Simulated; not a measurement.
The numbers below are computed, except where a source is named.
Problem. Numerical settings for the americium ion Am+, [Rn] 5f7 7s1. Level of theory: scalar-relativistic Kohn-Sham, r2SCAN, spin-unpolarised, spherical densities, finite nucleus; meta-GGA in the generalised Kohn-Sham scheme; Fermi nuclear charge, rms radius 5.9048 fm (a radial shooting solver on a logarithmic mesh with Libxc functionals). The defaults (mesh step 0.008 in ln r, mesh end at 40 bohr or more with all orbitals vanishing there, Anderson mixing 0.5 over 9 steps, residual threshold near 1e-9 with the energy settled to 1e-9 hartree or 1e-11 of itself, here a cap of 54 iterations) give E = -30369.411 hartree and 5f at -8.658 eV in 13 iterations. Times are rough (one thread of a shared host). One setting is changed at a time: mesh step in ln r 0.005; mesh step in ln r 0.12; mesh step in ln r 0.2; residual threshold 0.1; residual threshold 0.001; mixing 0.05; linear mixing, mixing 0.2; linear mixing, mixing 1; mixing history 3; iteration cap 5. Which runs fail to converge, and which converge to a wrong energy?

Solution. Not converged within the cap: mesh step in ln r 0.12; mesh step in ln r 0.2; linear mixing, mixing 0.2; linear mixing, mixing 1; iteration cap 5. No run marked as converged misses the energy by more than 1 mhartree.

Cost: 13 timed runs behind this (5 unconverged or failed) lasted 0.01 to 4 s of wall time each (median 0.19 s), on one thread of Arm Neoverse V1. The machines were shared with other jobs, which can slow a run.
